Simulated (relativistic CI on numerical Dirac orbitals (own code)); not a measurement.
**Db62+: q coefficients and field-shift factors**

Calculated at this level of theory: Dirac-Coulomb-Breit CI, separate exchange-only KLI orbitals for each configuration, derivatives by finite differences, unscaled Slater integrals, QED left out (own radial code, finite nucleus).

Configurations in the expansion (outside the closed core [Ar] 3d10): 4s2 4p6 4d7, 4s2 4p6 4d6 4f, 4s2 4p5 4d8, 4s2 4p4 4d9, 4s 4p6 4d8, 4p6 4d9, 4s2 4p6 4d6 5s, 4s 4p5 4d9. Levels of other configurations are missing.

With x = (α/α₀)² − 1 an excitation energy changes as ω = ω₀ + qx; K = 2q/ω₀ is the relative enhancement. Terms are leading LS components, so labels can repeat. The field-shift factor is F = δν/δ⟨r²⟩ for the transition from the lowest level.

Lowest level 4s2 4p6 4d7 4F_9/2.

| Level | ω₀ (cm⁻¹) | q (cm⁻¹) | F (GHz/fm²) |
| --- | --- | --- | --- |
| 4s2 4p6 4d7 2P_3/2 | 62631 | 5402 | -4.48 |
| 4s2 4p6 4d7 2D_5/2 | 105692 | 9633 | 2.21 |
| 4s2 4p6 4d7 4F_7/2 | 872407 | 935000 | 163 |
| 4s2 4p6 4d7 4F_9/2 | 908587 | 929600 | 164 |
| 4s2 4p6 4d7 4P_3/2 | 922277 | 937900 | 164 |
| 4s2 4p6 4d7 4P_5/2 | 936870 | 940400 | 164 |
| 4s2 4p6 4d7 2P_1/2 | 939770 | 937700 | 158 |
| 4s2 4p6 4d7 2H_11/2 | 957051 | 927900 | 168 |
| 4s2 4p6 4d7 2F_7/2 | 992981 | 936500 | 165 |
| 4s2 4p6 4d7 2F_5/2 | 1007001 | 932800 | 165 |
| 4s2 4p6 4d7 2D_3/2 | 1104770 | 939600 | 169 |
| 4s2 4p6 4d7 4F_5/2 | 1781286 | 1.868e+06 | 326 |
| 4s2 4p6 4d7 4P_3/2 | 1803636 | 1.872e+06 | 324 |

At this charge energies of transitions that change n are usually good to better than 1 %, and those within a shell (Δn = 0) to a few per cent.

Q: Which transition from the lowest level has the largest |K|?

A: 4s2 4p6 4d7 4F_7/2 at 872407 cm⁻¹, K = 2.14.
